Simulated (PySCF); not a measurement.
C3H8In, doublet, at a GFN2-xTB geometry (such geometries of metal compounds can be far from the true shape) (the spin is typed, not shown lowest) (core potentials on In). Base run: M062X/def2-SV(P) run with PySCF.

PySCF was given this input:
```python
from pyscf import gto, scf, dft

mol = gto.M(
    atom='''
In    0.180383    0.451338    0.200769
C    -1.561851    1.146072    1.674964
H    -1.894097    0.254443    2.206083
H    -2.386511    1.537348    1.079984
H    -1.243701    1.899721    2.392665
C    -0.155828   -1.704880   -0.895024
C     0.835226   -2.012747   -1.996975
H    -1.178863   -1.649088   -1.274179
H    -0.111466   -2.444806   -0.092684
H     1.853456   -2.044741   -1.606074
H     0.790707   -1.255953   -2.782148
H     0.626431   -2.983154   -2.459134
''',
    basis='def2-sv(p)',
    ecp={'In': 'def2-sv(p)'},
    charge=0,
    spin=1,
    verbose=4,
)

mf = dft.UKS(mol)
mf.xc = 'm062x'
mf.kernel()
```

Variants of this job, named by their change:

```tsv
change	ΔE vs base (kcal/mol)	<S^2>	SCF cycles	dipole (D)
base	0.000	0.762	15	0.29
charge = 1; multiplicity = 3; reference = restricted open-shell	186.0	2.000	15	-
charge = 0; multiplicity = 4; reference = restricted open-shell	74.0	3.750	15	2.94
charge = 2; multiplicity = 2	475.9	0.799	16	-
charge = 0; multiplicity = 6	218.6	8.761	16	2.38
reference = restricted open-shell	1.15	0.750	13	0.27
charge = 1; multiplicity = 1	159.9	0.000	12	-
charge = 0; multiplicity = 4	71.5	3.767	16	2.90
charge = 1; multiplicity = 3	183.0	2.025	16	-
charge = -1; multiplicity = 1	-16.10	0.000	13	-
```

Open shells are given as the SCF converged; they aren't shown to be the lowest states, and a large step between rows can be another state.

All states are at the same geometry, so the differences are vertical. Another spin state of an ion may lie lower. Anions depend strongly on diffuse functions, and one that lies above the neutral species isn't bound at this level. A row whose <S^2> is well above S(S+1) is a mixture of spin states.
